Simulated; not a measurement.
`C=[C]([GaH2])[GaH][F]` + CH₃NH₂ → `C[NH][GaH2]` + `C=[CH][GaH][F]` at 700 K and 1 bar (ligand exchange at a Ga–C bond).

Calculated with an electronic-structure code (gas phase, PBE0-D4/def2-TZVP geometries, no zero-point term in ΔE). CCSD(T)/CBS adds triple-zeta CCSD(T) − MP2 to the extrapolated MP2 energy (def2 sets, frozen cores). For Ga outer-core shells are correlated without core-valence functions, which leaves a few kJ/mol of doubt a bond. Scalar relativity is left out up to krypton. One conformer a species, not always the lowest.

```csv
species,CCSD(T)/CBS energy (Eh),H − E (kJ/mol),S (J/(mol·K))
`C=[C]([GaH2])[GaH][F]`,-4026.78419,227.9,516.7
CH₃NH₂,-95.75281,207.6,296.6
`C[NH][GaH2]`,-2020.30020,238.5,394.5
`C=[CH][GaH][F]`,-2102.25716,195.1,414.9
```

H − E and S are ideal-gas, rigid-rotor, harmonic terms from PBE0-D4/def2-TZVP, for one conformer and one mirror image of each species. 1 Eh = 2625.50 kJ/mol, R = 8.31446 J/(mol·K).

**Question.** By hand: ΔE, ΔH, ΔS and ΔG.

**Answer.** ΔE = (-2020.30020) + (-2102.25716) − (-4026.78419) − (-95.75281) = -0.02036 Eh = -53.5 kJ/mol. Δ(H − E) = 238.5 + 195.1 − 227.9 − 207.6 = -1.9, so ΔH = -55.4 kJ/mol. ΔS = 394.5 + 414.9 − 516.7 − 296.6 = -3.9 J/(mol·K). ΔG = -55.4 − 700 × (-3.9)/1000 = -52.7 kJ/mol.

**Question.** By hand: the equilibrium constant, and the temperature at which ΔG would vanish if ΔH and ΔS stayed fixed.

**Answer.** log₁₀ K = −ΔG/(RT ln 10) = 3.9. ΔG = 0 at ΔH/ΔS = 14205 K, far beyond where these terms or the molecules hold.

The number of gas molecules stays the same, so ΔS is small and ΔH decides. A doubt of 5 kJ/mol in ΔE shifts log₁₀ K by 0.4 here. Other conformers and mirror images would add mixing entropy, several J/(mol·K) or more a flexible species. Modes under 60 cm⁻¹, often nearly free rotors, make the harmonic entropy too high. These are equilibria of isolated gas molecules and say nothing of rates. Largest T1 diagnostic: 0.015 (customary marks: 0.02 for closed shells, 0.045 for open ones).

Wall-clock times of runs on species here (7 to 10 atoms): PBE0-D4/def2-TZVP relaxation (4 runs), 4.4 to 23 s each on 2 to 4 threads, plus one NVIDIA H100 GPU for one of the runs; PBE0-D4/def2-TZVP vibrational analysis (4 runs), 25 to 68 s each on 2 to 4 threads, plus one NVIDIA H100 GPU for one of the runs. They ran on AMD EPYC 7R13 or Arm Neoverse V1 (where recorded). Some hosts and some GPUs were shared, and the program was a development build.
